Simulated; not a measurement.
Consider the formal exchange of groups at a C–C bond: `CCCCCCCCC` + `[GeH2]` → `C[CH2][GeH]` + `CCCCCCC`.

Isolated molecules relaxed with PBE0-D4/def2-TZVP; ΔE leaves out vibrations. CCSD(T)/CBS is the MP2 limit (def2-TZVPP, def2-QZVPP) plus CCSD(T) − MP2 in def2-TZVPP, frozen cores. DFT in def2-TZVPP. For Ge outer-core shells are correlated without core-valence functions, which leaves a few kJ/mol of doubt a bond. Scalar relativity is left out up to krypton. Each species was taken in one conformer, which may not be the lowest.

`CCCCCCCCC`:

Z-matrix (Å, degrees):
```
C
C 1 1.520
H 1 1.093 2 111.8
H 1 1.092 2 111.2 3 -120.0
H 1 1.094 2 111.1 3 120.0
C 2 1.525 1 113.9 3 -64.3
H 2 1.095 1 109.2 3 174.3
H 2 1.095 1 109.5 3 59.0
C 6 1.524 2 115.2 1 58.7
H 6 1.096 2 108.8 1 -178.7
H 6 1.096 2 108.8 1 -63.6
C 9 1.519 6 114.3 2 59.2
H 9 1.096 6 108.7 2 -178.9
H 9 1.096 6 109.8 2 -63.8
C 12 1.522 9 112.9 6 176.0
H 12 1.093 9 109.9 6 -61.1
H 12 1.098 9 109.4 6 54.6
C 15 1.530 12 114.6 9 176.3
H 15 1.096 12 108.1 9 -61.2
H 15 1.098 12 109.4 9 53.2
C 18 1.525 15 115.0 12 -94.3
H 18 1.097 15 109.2 12 29.1
H 18 1.094 15 109.3 12 144.4
C 21 1.520 18 115.3 15 60.5
H 21 1.097 18 108.6 15 -62.3
H 21 1.095 18 108.5 15 -176.9
H 24 1.093 21 110.9 18 176.2
H 24 1.094 21 111.3 18 56.3
H 24 1.093 21 111.8 18 -64.1
```

`[GeH2]`:

Cartesian coordinates in Å:
```
Ge 0.545 -0.324 -0.397
H 0.005 1.169 -0.242
H -0.550 -0.845 0.639
```

`C[CH2][GeH]`:

```xyz
9

C     0.079    0.956   -0.049
C    -0.087   -0.468   -0.558
Ge    0.425   -1.977    0.639
H    -0.294    1.693   -0.767
H     1.130    1.195    0.137
H    -0.455    1.102    0.892
H     0.393   -0.608   -1.531
H    -1.156   -0.687   -0.731
H    -0.034   -1.207    1.968
```

`CCCCCCC`:

```xyz
23

C     3.208   -0.618   -0.502
C     2.410   -1.128    0.686
C     1.173   -0.298    1.007
C     0.106   -0.314   -0.076
C    -1.142    0.465    0.304
C    -2.216    0.453   -0.771
C    -3.458    1.234   -0.379
H     2.631   -0.660   -1.429
H     4.114   -1.211   -0.654
H     3.514    0.421   -0.351
H     2.108   -2.167    0.506
H     3.058   -1.151    1.569
H     0.731   -0.663    1.941
H     1.475    0.739    1.201
H     0.511    0.096   -1.008
H    -0.168   -1.354   -0.297
H    -0.867    1.503    0.530
H    -1.556    0.056    1.235
H    -2.489   -0.584   -0.995
H    -1.801    0.863   -1.699
H    -3.218    2.283   -0.181
H    -3.910    0.825    0.529
H    -4.215    1.210   -1.166
```

```tsv
level	ΔE (kJ/mol)
PBE0-D4	-34.6
HF/def2-QZVPP	-35.9
```

(1) What does CCSD(T)/CBS give? (An estimate is asked.)

Largest T1 diagnostic among the species: 0.012.

## Answers

(1) The calculation gave: -36.8 kJ/mol. The listed levels differ from it by 2.2, 0.9 kJ/mol.

From PBE to PBE0 (25 % exact exchange), in def2-TZVPP and without D4, ΔE moves by +3.8 kJ/mol. The D4 term adds +9.5 kJ/mol with B3LYP and +6.4 kJ/mol with PBE0; it sums over pairs of atoms, weighted by their polarisabilities, and B3LYP, whose exchange is more repulsive, gets the larger term.

B3LYP here is the variant with VWN-RPA as its local correlation; programs differ in this.

CCSD(T)/CBS has its own doubt, a few kJ/mol and more with outer-core shells, so smaller differences from it don't rank the levels.

Wall times of runs on species here (3 to 29 atoms): PBE0-D4/def2-TZVPP single point (4 runs), 0.55 to 13 s each on 2 to 4 threads, plus one NVIDIA H100 GPU for 2 of the runs; CCSD(T)/def2-QZVPP single point, 6.5 s on 2 threads; MP2/def2-QZVPP single point (3 runs), 6 to 26 s each on 3 to 4 threads, plus one NVIDIA H100 GPU for 2 of the runs; PBE0-D4/def2-TZVP relaxation (4 runs), 2.7 to 56 s each on 2 to 4 threads, plus one NVIDIA H100 GPU for 2 of the runs; CCSD(T)/def2-TZVPP single point (4 runs), 1.2 s to 3.4 min each on 2 to 4 threads, plus one NVIDIA H100 GPU for 2 of the runs; PBE0-D4/def2-TZVP vibrational analysis (2 runs), 3 to 28 s each on 2 to 4 threads. They ran on AMD EPYC 7R13 or AMD EPYC 9R45 (where recorded). Some hosts and some GPUs were shared, so the times are rough. The program was a development build.
